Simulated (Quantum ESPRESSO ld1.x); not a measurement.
Cf LIII, 46 electrons, occupied as [Kr] 4d10. Method: scalar-relativistic Kohn-Sham, revPBE, spin-unpolarised, spherical densities, point nucleus; computed with ld1.x of Quantum ESPRESSO 7.5.

Unscreened Slater integrals over Kohn-Sham orbitals (cm^-1).

\begin{tabular}{lr}
integral & value \\ \hline
F0(4d,4d) & 678230 \\
F2(4d,4d) & 344690 \\
F4(4d,4d) & 234910 \\
F0(4d,4p) & 677130 \\
F2(4d,4p) & 345610 \\
G1(4d,4p) & 429590 \\
G3(4d,4p) & 275350 \\
F0(4d,4s) & 697860 \\
G2(4d,4s) & 346920 \\
F0(4d,3d) & 868120 \\
F2(4d,3d) & 259600 \\
F4(4d,3d) & 131020 \\
G0(4d,3d) & 81248 \\
G2(4d,3d) & 104960 \\
G4(4d,3d) & 83120 \\
F0(4p,4p) & 678110 \\
F2(4p,4p) & 351710 \\
F0(4p,4s) & 698290 \\
G1(4p,4s) & 464020 \\
F0(4p,3d) & 858880 \\
F2(4p,3d) & 248470 \\
G1(4p,3d) & 79618 \\
G3(4p,3d) & 81012 \\
F0(4s,4s) & 721520 \\
F0(4s,3d) & 899790 \\
G2(4s,3d) & 89280 \\
F0(3d,3d) & 1571800 \\
F2(3d,3d) & 805040 \\
F4(3d,3d) & 518980 \\
\end{tabular}

Time and hardware: the run behind this needed 0.8 s of wall time on one thread of Intel Xeon at 2.6 GHz. The host was shared, so the time is rough.
